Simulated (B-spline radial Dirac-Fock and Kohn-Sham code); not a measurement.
Atomic mendelevium: differential elastic cross section for electrons at 948 eV

These are calculated numbers from an atomic code on a B-spline grid; the model is relativistic (Dirac) partial waves in the static field of the Dirac-Fock atom with Furness-McCarthy exchange, without polarisation or absorption potentials.

Input of the calculation (task.json; shells as n, l, electrons):

```json
{"items": [{
  "Z": 101,
  "q": 0,
  "cfg": [[1, 0, 2], [2, 0, 2], [2, 1, 6], [3, 0, 2], [3, 1, 6], [3, 2, 10], [4, 0, 2], [4, 1, 6], [4, 2, 10], [4, 3, 14], [5, 0, 2], [5, 1, 6], [5, 2, 10], [5, 3, 13], [6, 0, 2], [6, 1, 6], [7, 0, 2]],
  "A": 258,
  "rrms": 5.8921,
  "do": "elastic",
  "energies": [[948.0, 0]],
  "theta": [0, 0.5, 1, 2, 4, 8, 12, 16, 24, 32, 45, 60, 75, 90, 105, 120, 135, 150, 165, 180]
}]}
```

Command: `python xray2_run.py task.json out`

```tsv
θ (°)	dσ/dΩ (a₀²/sr)	Sherman function
0	242	0.000
0.5	239	0.000
1	229	0.000
2	197	0.000
4	117	0.001
8	34.4	0.003
12	12.6	0.005
16	5.43	0.004
24	1.70	-0.028
32	0.695	-0.064
45	0.476	0.101
60	0.230	0.184
75	0.0644	-0.447
90	0.354	0.004
105	0.0944	0.169
120	0.132	-0.301
135	0.364	-0.129
150	0.0190	-0.306
165	0.450	0.019
180	1.12	0.000
```

The total elastic cross section is 12.0 a₀², the first transport cross section 2.87 a₀² and the second, weighted with (3/2) sin²θ, 3.15 a₀². The mean deflection is ⟨1 − cos θ⟩ = 0.240, and 11 % of the collisions scatter beyond 90°.

On this grid of angles the cross section has minima near 75°, 105°, 150°, from interference among the few low partial waves with large phase shifts.

Phase shifts modulo π (rad) for κ = −1 to −5: -0.065, 0.677, -1.530, -0.666, 0.344.
